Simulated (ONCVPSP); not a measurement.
Pseudopotential generation for Cs (Z = 55): ONCV, PBE, fully relativistic.

* Element: Cs
* Generator: ONCVPSP 4.0.1
* Type: optimised norm-conserving Vanderbilt (ONCV)
* Functional: PBE
* Relativity: fully relativistic
* Frozen core: [Kr] 4d10
* Valence charge: 9
* Reference configuration: 5s2 5p6 (charge +1)
* Partial waves: 5s: rc 2.75 bohr, ncon 4, nbas 7, qcut 3.9 1/bohr, 2 projectors, debl 1.7 Ha; 5p: rc 1.90 bohr, ncon 4, nbas 8, qcut 3.7 1/bohr, 1 projector; d scattering state at 0.26 Ha: rc 2.60 bohr, ncon 4, nbas 8, qcut 3.4 1/bohr, 2 projectors, debl 0.8 Ha
* Local potential: polynomial inside 1.35 bohr (lpopt 2, dvloc0 0 Ha)
* Core correction: Teter function fitted to the true core (icmod 2), fcfact 0.65

Open shells are filled in proportion to 2j + 1.

In the d channel the program set the typed energies aside and used 0.050, 0.850 Ha (j = l + 1/2; the other j can differ).

(1) Estimate the cutoffs (Ha) at which the residual kinetic energy of the hardest occupied pseudo-wave falls to 1 and 0.1 mHa per electron.

(2) What does a ghost test show?

(3) Which valence shell sets the plane-wave cutoff?

(4) Tests: 5s2 5p6 6s1; 5s2 5p6 6s0.5; 5s2 5p6 6p1; 5s2 5p5 6s1. Which has the largest error in its energy relative to the reference configuration, and how large is it?

Answers

(1) 29 Ha and 54 Ha.

(2) No bound ghost flagged but for a GHOST(-) flag that falls on a real empty level of the atom; GHOST(+) flagged for s at 51.5 eV.

(3) 5p: 29 Ha for 1 mHa per electron, against 6 Ha for 5s.

(4) 5s2 5p5 6s1, with +14 meV (all-electron minus pseudo) on +14.05 eV.

Run time: the ONCVPSP run behind this took 7.5 s on one thread (processor not recorded).
